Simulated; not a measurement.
Spin states of FeH2, started bent 150. Each multiplicity (1, 3, 5, 7) was relaxed separately from this start (or a copy with other small noise):

```xyz
3

Fe    -0.0193    -0.0205    -0.2847
H      1.6147    -0.0139     0.1500
H     -1.5954     0.0343     0.1347
```

Charge 0. Energies are electronic, without zero-point terms. Only these multiplicities were tried. The multiplicity alone is fixed; the spatial state is the one that the search reached.

Task: Which multiplicity is lowest with PBE/def2-TZVP (unrestricted), and by how much?

Result: Quintet < triplet < broken-symmetry M_S = 0 state < septet. The quintet lies lowest; the triplet follows 9.1 kcal/mol above it.

```json
[
 {"state": "broken-symmetry M_S = 0 state", "ΔE (kcal/mol)": "21.3", "<S²>": "1.05", "point group": "C2v", "bonding": "same bonds, bent, 102°", "Hessian": "minimum"},
 {"state": "triplet", "ΔE (kcal/mol)": "9.1", "<S²>": "2.05", "point group": "C2v", "bonding": "same bonds, bent, 96°", "Hessian": "minimum"},
 {"state": "quintet", "ΔE (kcal/mol)": "0.0", "<S²>": "6.01", "point group": "C2v", "bonding": "same bonds, bent, 145°", "Hessian": "minimum"},
 {"state": "septet", "ΔE (kcal/mol)": "61.4", "<S²>": "12.00", "point group": "C2v", "bonding": "same bonds, bent, 81°", "Hessian": "minimum"}
]
```

- broken-symmetry M_S = 0 state: distances Fe1–H2 1.511 Å, Fe1–H3 1.511 Å; angles at Fe1 102°.
- triplet: distances Fe1–H2 1.515 Å, Fe1–H3 1.515 Å; angles at Fe1 96°.
- quintet: distances Fe1–H2 1.621 Å, Fe1–H3 1.621 Å; angles at Fe1 145°.
- septet: distances Fe1–H2 1.698 Å, Fe1–H3 1.698 Å; angles at Fe1 81°.

broken-symmetry M_S = 0 state: With <S²> = 1.05, this M_S = 0 solution mixes singlet and triplet and is not a pure singlet.
